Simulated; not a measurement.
The numbers below are computed, except where a source is named.
All-electron atom: the bohrium ion Bh2+ in [Rn] 5f14 6d4 7s1. Code: a radial shooting solver on a logarithmic mesh with Libxc functionals. Model: Dirac Kohn-Sham, HCTH/407, spin-unpolarised, spherical densities, finite nucleus; open shells fill j = l - 1/2 first; Fermi nuclear charge, rms radius 5.97 fm (estimated from 0.836 A^(1/3) + 0.57 fm).

Normalised radial functions P(r) = r R(r) (large component), r in bohr:

r	5f5/2	7s1/2
0.0006427	0.0000	0.0360
0.0007482	0.0000	0.0391
0.0008781	0.0000	0.0425
0.001022	0.0000	0.0458
0.00119	0.0000	0.0492
0.001397	0.0000	0.0527
0.001626	0.0000	0.0559
0.001908	0.0000	0.0591
0.002221	0.0000	0.0618
0.002586	0.0000	0.0639
0.003034	0.0000	0.0653
0.003532	0.0000	0.0656
0.004145	0.0000	0.0645
0.004826	0.0000	0.0617
0.005618	0.0001	0.0568
0.006593	0.0001	0.0491
0.007675	0.0002	0.0391
0.009007	0.0004	0.0253
0.01049	0.0006	0.0093
0.01221	0.0010	-0.0092
0.01432	0.0017	-0.0306
0.01668	0.0028	-0.0514
0.01957	0.0048	-0.0716
0.02278	0.0079	-0.0864
0.02652	0.0128	-0.0938
0.03112	0.0210	-0.0901
0.03623	0.0331	-0.0730
0.04252	0.0527	-0.0399
0.0495	0.0802	0.0038
0.05763	0.1193	0.0533
0.06762	0.1762	0.1007
0.07873	0.2471	0.1278
0.09165	0.3343	0.1249
0.1076	0.4392	0.0818
0.1252	0.5411	0.0071
0.1469	0.6318	-0.0861
0.1711	0.6785	-0.1569
0.1991	0.6603	-0.1770
0.2337	0.5470	-0.1223
0.272	0.3396	-0.0068
0.3192	0.0272	0.1370
0.3717	-0.3247	0.2327
0.4327	-0.6779	0.2357
0.5077	-0.9865	0.1210
0.5911	-1.1693	-0.0649
0.6937	-1.2216	-0.2616
0.8075	-1.1488	-0.3690
0.9401	-0.9910	-0.3499
1.103	-0.7790	-0.1900
1.284	-0.5738	0.0538
1.507	-0.3834	0.3369
1.755	-0.2413	0.5642
2.043	-0.1396	0.7036
2.397	-0.0709	0.7346
2.791	-0.0333	0.6642
3.275	-0.0131	0.5248
3.812	-0.0047	0.3751
4.438	-0.0014	0.2357
5.208	-0.0003	0.1200
6.063	-0.0001	0.0521
7.115	0.0000	0.0175
8.283	0.0000	0.0050

5f5/2: eigenvalue -56.945 eV, 1 radial node at r = 0.323 bohr, <r> = 0.817 bohr, 90 % of the charge inside 1.25 bohr. 7s1/2: eigenvalue -22.457 eV, 6 radial nodes at r = 0.0113, 0.0489, 0.127, 0.274, 0.562, 1.25 bohr, <r> = 2.60 bohr, 90 % of the charge inside 3.74 bohr.

Timing: the run behind this took 0.29 s (wall time) on one thread (processor not recorded).
